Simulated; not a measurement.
Reactions of `C=C[SiH2][AlH2]`.

Isolated molecules relaxed with PBE0-D4/def2-TZVP; ΔE leaves out vibrations. CBS: MP2 limit from def2 TZ/QZ plus the TZ coupled-cluster correction, frozen cores. This one scheme is used for every species. For Br outer-core shells are correlated without core-valence functions, which leaves a few kJ/mol of doubt a bond. Scalar relativity is left out up to krypton. Each species was taken in one conformer, which may not be the lowest.

| reaction | CCSD(T)/CBS(def2) (kJ/mol) |
| --- | --- |
| `C=C[SiH2][AlH2]` + NH₃ → `C=C[SiH2]N` + `[AlH3]` | -44 |
| `C=C[SiH2][AlH2]` + HBr → `C=C[SiH2]Br` + `[AlH3]` | -97 |
| `C=C[SiH2][AlH2]` + H₂O → `O[SiH2][AlH2]` + ethylene | ? |
| `C=C[SiH2][AlH2]` + HCl → `[AlH2][SiH2]Cl` + ethylene | ? |
| `C=C[SiH2][AlH2]` → `[AlH2][CH]1C[SiH2]1` | 4 |
| `C=C[SiH2][AlH2]` + `[SiH3]C[SiH2]Cl` → `[AlH2][CH2][SiH3]` + `C=C[SiH2][SiH2]Cl` | -1 |
| `C=C[SiH2][AlH2]` → `C[CH]1[AlH][SiH2]1` | 42 |
| `C=C[SiH2][AlH2]` + H₂S → `C=CS` + `[AlH2][SiH3]` | ? |
| `C=C[SiH2][AlH2]` + `S[SiH](Cl)Cl` → `C=C[SiH2]S[SiH](Cl)Cl` + `[AlH3]` | -73 |
| `C=C[SiH2][AlH2]` + `O[SiH](F)F` → `C=C[SiH2]O[SiH](F)F` + `[AlH3]` | -111 |

Problem. Fill in the missing values. (Best estimate.)

Solution. The calculation gave: `C=C[SiH2][AlH2]` + H₂O → `O[SiH2][AlH2]` + ethylene: -73.6 kJ/mol; `C=C[SiH2][AlH2]` + HCl → `[AlH2][SiH2]Cl` + ethylene: -92.5 kJ/mol; `C=C[SiH2][AlH2]` + H₂S → `C=CS` + `[AlH2][SiH3]`: +37.1 kJ/mol.

Largest T1 diagnostic: 0.012, for `C=C[SiH2][AlH2]`.

Wall times of runs on species here (2 to 13 atoms): PBE0-D4/def2-TZVP relaxation (23 runs), 0.6 s to 2.1 min each on 2 to 4 threads, plus one NVIDIA H100 GPU for 2 of the runs; PBE0-D4/def2-TZVP vibrational analysis (21 runs), 0.8 s to 5.3 min each on 2 to 4 threads. They ran on various AMD EPYC, Arm Neoverse and Intel Xeon processors (where recorded). Some hosts and some GPUs were shared, so the times are rough. The program was a development build.
